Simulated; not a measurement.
Cf LXXXIV, 15 electrons, occupied as [Ne] 3s2 3p3 (the NIST ground configuration).

Method: non-relativistic Kohn-Sham, LB94 model potential, spin-polarised, spherical densities, point nucleus; open shells are filled with parallel spins first (spin-orbit coupling, left out, can overturn this in heavy ions); relativity is left out, which matters for an element this heavy; computed with a radial shooting solver on a logarithmic mesh with Libxc functionals.

Energy parts (eV):
part                   energy
kinetic             559273.61
electron-nucleus  -1153569.51
Hartree              40616.18
(The LB94 potential has no energy functional, so no total or exchange-correlation energy is given.)

Orbitals (lengths in bohr, moments of r in powers of bohr):
| orbital | occ. | eigenvalue (eV) | <1/r> | <r^2> |
|---|---|---|---|---|
| 1s down | 1 | -122677.7 | 97.50 | 0.0003170 |
| 1s up | 1 | -122677.7 | 97.49 | 0.0003171 |
| 2s up | 1 | -27738.73 | 23.47 | 0.004724 |
| 2s down | 1 | -27737.73 | 23.45 | 0.004728 |
| 2p up | 3 | -27228.87 | 23.46 | 0.003454 |
| 2p down | 3 | -27218.81 | 23.45 | 0.003459 |
| 3s up | 1 | -11663.47 | 9.998 | 0.02495 |
| 3s down | 1 | -11629.61 | 10.02 | 0.02493 |
| 3p up | 3 | -11464.66 | 9.971 | 0.02229 |
| 3p down | 0 | -11436.67 | 10.00 | 0.02223 |
| 3d up | 0 | -11168.17 | 9.887 | 0.01615 |
| 3d down | 0 | -11159.07 | 9.912 | 0.01606 |
| 4s up | 0 | -6404.588 | 5.528 | 0.08111 |
| 4s down | 0 | -6388.953 | 5.522 | 0.08132 |

The highest occupied level is 3p up at -11464.7 eV. For comparison, the ionisation energy in NIST's Atomic Spectra Database is 11820 eV (theoretical). In exact Kohn-Sham theory the highest level is minus the ionisation energy, but local and semilocal functionals leave it too shallow, through self-interaction and a potential that decays too fast; potentials with the right tail come closer. Summed over all electrons, <r^2> = 0.1476 bohr^2, which gives a Langevin (diamagnetic) susceptibility term of -0.117 x 10^-6 cm^3/mol. Spin moment in Bohr magnetons: 3. The electron density at the nucleus is 6.801e+05 e/bohr^3. The density falls to 0.001 e/bohr^3 at r = 0.44 bohr.

Time and hardware: the run behind this took 0.13 s on one thread (processor not recorded).
